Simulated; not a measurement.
`C[SiH](O)[SiH2]O` and `C[SiH](O)CF` differ in one atom or group.

PBE0-D4/def2-TZVP geometries, multiplicity 1. Each molecule was computed in one conformer, which needn't be the lowest.

| property | `C[SiH](O)[SiH2]O` |
| --- | --- |
| LUMO energy (PBE0/def2-TZVPP) / eV | -0.60 |
| size of the dipole moment (B3LYP/def2-TZVPP) / D | 1.86 |
| LUMO energy (B3LYP/def2-TZVPP) / eV | -0.82 |
| HOMO energy (B3LYP/def2-TZVPP) / eV | -7.39 |
| HOMO–LUMO gap (B3LYP/def2-TZVPP) / eV | 6.57 |
| LUMO energy (ωB97M-V/def2-TZVPP) / eV | 1.07 |

Question: What does the change do to each property? (Estimate.)

Answer: The calculation gave: 
```json
{"property": "LUMO energy (PBE0/def2-TZVPP) / eV", "`C[SiH](O)CF`": "0.45", "shift": "1.05"}
{"property": "size of the dipole moment (B3LYP/def2-TZVPP) / D", "`C[SiH](O)CF`": "0.85", "shift": "-1.01"}
{"property": "LUMO energy (B3LYP/def2-TZVPP) / eV", "`C[SiH](O)CF`": "0.14", "shift": "0.96"}
{"property": "HOMO energy (B3LYP/def2-TZVPP) / eV", "`C[SiH](O)CF`": "-7.94", "shift": "-0.55"}
{"property": "HOMO–LUMO gap (B3LYP/def2-TZVPP) / eV", "`C[SiH](O)CF`": "8.07", "shift": "1.50"}
{"property": "LUMO energy (ωB97M-V/def2-TZVPP) / eV", "`C[SiH](O)CF`": "2.05", "shift": "0.98"}
```

With PBE0 the HOMO falls by 0.57 eV and the LUMO rises by 1.05 eV, so the gap widens by about 1.62 eV. PBE moves the HOMO by -0.29 eV and ωB97M-V by -0.80 eV. Dipoles are sizes alone; their direction can turn.

B3LYP here is the variant with VWN-RPA as its local correlation; programs differ in this.

Positive LUMOs are unbound, so they and the gaps depend on the basis.

Wall times of runs on species here (12 to 13 atoms): PBE0-D4/def2-TZVPP single point (2 runs), 3.4 to 3.9 s each; B97M-V/def2-TZVPP single point, 8.5 s; wB97M-V/def2-TZVPP single point (2 runs), 12 to 14 s each; PBE0-D4/def2-TZVP relaxation (2 runs), 34 to 71 s each; PBE0-D4/def2-TZVP vibrational analysis, 2.9 min. They ran on 4 threads of Arm Neoverse V2 or Intel Xeon Platinum 8259CL. The hosts were shared, so the times are rough. The program was a development build.
